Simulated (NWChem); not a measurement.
System: C₂HCl₂ cation

Here is an NWChem input.

```
start job
memory heap 200 mb stack 900 mb global 1100 mb
charge 1
geometry units angstroms noautosym nocenter noautoz
  Cl     0.259895    -2.079979     0.000000
  C     -0.242677    -0.602587     0.000000
  C     -0.678919     0.621355     0.000000
  Cl     0.324676     1.980408     0.000000
  H     -1.778305     0.756121     0.000000
end
basis spherical
  Cl library def2-svp
  C library def2-svp
  H library def2-svp
end
dft
  xc pbe0
  iterations 150
end
cosmo
  do_cosmo_smd true
  solvent dcm
end
task dft energy
```

Coordinates come from a PBE0/def2-SVP optimisation. Solvent: dichloromethane.

Level: PBE0/def2-SVP with SMD (1 M gas to 1 M solution), gas-phase geometry. Reactions with the solvent are ignored.

**Question.** What results follow from this input? (PBE0/def2-SVP, SMD on the gas-phase geometry.) Quantities: solvation free energy (kcal/mol); cavity-dispersion-structure term (kcal/mol).

**Answer.** 
| Quantity | Result |
|---|---|
| solvation free energy (kcal/mol) | -55.1 |
| cavity-dispersion-structure term (kcal/mol) | -1.2 |
